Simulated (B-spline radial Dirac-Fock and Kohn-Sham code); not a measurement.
Auger decay of the N4 hole in Lr⁶⁺

System: Lr⁶⁺, configuration [Rn] 5f11.

The run's input, task.json:

```json
{"items": [{
  "Z": 103,
  "q": 6,
  "cfg": [[1, 0, 2], [2, 0, 2], [2, 1, 6], [3, 0, 2], [3, 1, 6], [3, 2, 10], [4, 0, 2], [4, 1, 6], [4, 2, 10], [4, 3, 14], [5, 0, 2], [5, 1, 6], [5, 2, 10], [5, 3, 11], [6, 0, 2], [6, 1, 6]],
  "A": 266,
  "rrms": 5.9465,
  "do": ["binding", "quiet", "decay"],
  "holes": ["K", "L1", "L2", "L3", "M1", "M2", "M3", "M4", "M5", "N1", "N2", "N3", "N4", "N5", "N6", "N7"]
}]}
```

Launch: `python xray_run.py task.json out`

Calculated with a radial atomic solver, using one-electron (LDA, Dirac) transition rates at Dirac-Fock energies. Kinetic energies are configuration averages from the vacuum level; the two-hole energies are estimated from single-hole states.

```csv
transition,kinetic energy (eV),width (meV),share (%)
N4-N6O3,–,902,16.1
N4-N6O4,–,918,16.4
N4-N6O5,–,954,17.1
N4-N7O4,–,958,17.1
N4-N6P1,–,197,3.5
N4-N6P2,–,164,2.9
N4-O1O4,377.6,85.3,1.5
N4-N6O6,–,92.5,1.7
N4-N6O7,–,91.5,1.6
N4-N6P3,–,155,2.8
N4-O2O4,471.0,65.5,1.2
N4-O3O4,586.6,130,2.3
N4-O4O4,722.3,89.2,1.6
N4-O4O5,739.8,172,3.1
N4-O4O6,895.2,88.4,1.6
N4-O4O7,897.4,122,2.2
```

A dash stands for an energy that rests on an unreliable hole state.

Coster-Kronig rates are the weakest part of this model and often come out 1.5 to 2.5 times too large. The listed channels hold 93 % of the non-radiative rate. Summed by principal shells, of 5.59 eV in all: NNO 72.3 %, NOO 16.6 %, NNP 9.8 %, NOP 1.3 %.
